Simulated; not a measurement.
Input file:

```yaml
crystal:
  periodic: [false, false, false]
  atoms:
    - { symbol: B, position_ang: [0.0, 0.0, 0.0] }
    - { symbol: C, position_ang: [0.0, 0.0, 1.95] }
    - { symbol: H, position_ang: [-0.9996, -0.3092, 2.3205] }
    - { symbol: H, position_ang: [0.7676, -0.7111, 2.3205] }
    - { symbol: H, position_ang: [0.232, 1.0203, 2.3205] }
    - { symbol: Cl, position_ang: [1.6108, 0.0, -0.93] }
    - { symbol: "N", position_ang: [-1.3423, 0.0, -0.775] }
    - { symbol: H, position_ang: [-2.0112, -0.8164, -0.6764] }
    - { symbol: H, position_ang: [-1.5914, 0.8164, -1.4036] }
    - { symbol: O, position_ang: [-0.219, -1.6079, 0.5392] }
    - { symbol: H, position_ang: [-0.6224, -2.1606, -0.2037] }
    - { symbol: H, position_ang: [-0.1495, -1.0979, 1.5797] }
basis:
  gaussian: { orbitals: "6-31G*" }
hamiltonian:
  xc: hf
relax:
  f_tol: 0.15
  max_steps: 25
  restrain:
    - { distance: [0, 9], at: 2.61, k: 30.0 }
    - { distance: [11, 1], at: 2.31, k: 30.0 }
    - { distance: [0, 1], at: 1.6, k: 30.0 }
    - { distance: [11, 9], at: 1.01, k: 30.0 }
```

Command:

```bash
$ dft run input.yaml --threads 1 --pin off --max-ram 2048MiB --backend cpu --events-out ev --progress --plain --runs-dir out
```

Hardware: 1 thread of Arm Neoverse V1, with other jobs on the host.

Roughly how long does this run take, and how much memory?

50 s, with a peak of 0.18 GiB, for 14 ionic steps.
